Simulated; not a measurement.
Values are calculated unless marked as measured or tabulated.
These are the eigenvalues of the occupied orbitals of an atom or ion with whole-number occupations (hartree). Level of theory: non-relativistic Kohn-Sham, PBE, spin-polarised, spherical densities, point nucleus (a radial shooting solver on a logarithmic mesh with Libxc functionals).

1s down: -4122.482
1s up: -4122.482
2s up: -724.0856
2s down: -724.0819
2p up: -701.8898
2p down: -701.8878
3s up: -186.8732
3s down: -186.8234
3p up: -175.8881
3p down: -175.8424
3d up: -155.3618
3d down: -155.3282
4s up: -49.62138
4s down: -49.60319
4p up: -44.45418
4p down: -44.43464
4d up: -34.79479
4d down: -34.77101
4f up: -21.33865
4f down: -21.30051
5s up: -12.17003
5s down: -12.00721
5p up: -10.09769
5p down: -9.92856
5d up: -6.43196
5d down: -6.25197
6s up: -2.90188
6s down: -2.79713
6p up: -2.28014
6p down: -2.19665
5f up: -2.12927

Which element is it, and in what charge state? The configuration may be excited. Open shells, if any, are filled with parallel spins first.

Answer. Z = 97, berkelium, charge +4: Bk4+ in [Rn] 5f7. The list shows which subshells hold electrons but not how many an open one holds; the 1s level, -4122.5 hartree, gives Z - s = 90.8 by -(Z - s)^2/2, which with screening narrows Z to a few neighbours, and the depths of the outer levels then fix element, charge and occupations together.

Time and hardware: the calculation behind this needed 0.28 s (wall time) on one thread (processor not recorded).
